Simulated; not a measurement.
Values are calculated unless marked as measured or tabulated.
Species: neutral flerovium. Configuration: [Rn] 5f14 6d10 7s2 7p2 (a chosen configuration; the ground configuration is not known). Code: a radial shooting solver on a logarithmic mesh with Libxc functionals. Model: scalar-relativistic Kohn-Sham, BLYP, spin-polarised, spherical densities, finite nucleus; open shells are filled with parallel spins first (spin-orbit coupling, left out, can overturn this in heavy ions); Fermi nuclear charge, rms radius 6.1 fm (estimated from 0.836 A^(1/3) + 0.57 fm).

Radial electron density D(r) = 4 pi r^2 rho(r):

```
   r/bohr * D(r) (the largest magnitude, 241, reaches the edge; | marks zero)
 0.002621 |                                  *
 0.003076 |                                     *
 0.003638 |                                       *
  0.00427 |                                        *
 0.005011 |                                         *
  0.00588 |                                        *
 0.006956 |                                       *
 0.008162 |                                     *
 0.009579 |                                   *
  0.01124 |                                  *
   0.0133 |                                  *
   0.0156 |                                     *
  0.01831 |                                         *
  0.02149 |                                               *
  0.02542 |                                                    *
  0.02983 |                                                      *
  0.03501 |                                                    *
  0.04141 |                                               *
   0.0486 |                                           *
  0.05703 |                                           *
  0.06692 |                                               *
  0.07917 |                                                    *
   0.0929 |                                                      *
    0.109 |                                                *
   0.1279 |                                        *
   0.1513 |                                     *
   0.1776 |                                       *
   0.2084 |                                          *
   0.2465 |                                     *
   0.2893 |                           *
   0.3395 |                   *
   0.3984 |                 *
   0.4713 |                 *
   0.5531 |                *
   0.6491 |            *
   0.7617 |         *
    0.901 |      *
    1.057 |     *
    1.241 |   *
    1.456 |  *
    1.723 | *
    2.021 |*
    2.372 |*
    2.806 *
    3.293 *
    3.864 *
    4.535 *
    5.364 *
    6.295 *
    7.387 *
    8.669 *
    10.26 *
    12.03 *
```

D(r) has 5 maxima, at r = 0.00493, 0.0301, 0.0885, 0.207, 0.475 bohr, and minima at 0.0118, 0.0535, 0.150, 0.392 bohr, inside which lie 1.77, 10.43, 30.25, 62.87 electrons.

Run time: the run behind this took 0.46 s on one thread (processor not recorded).
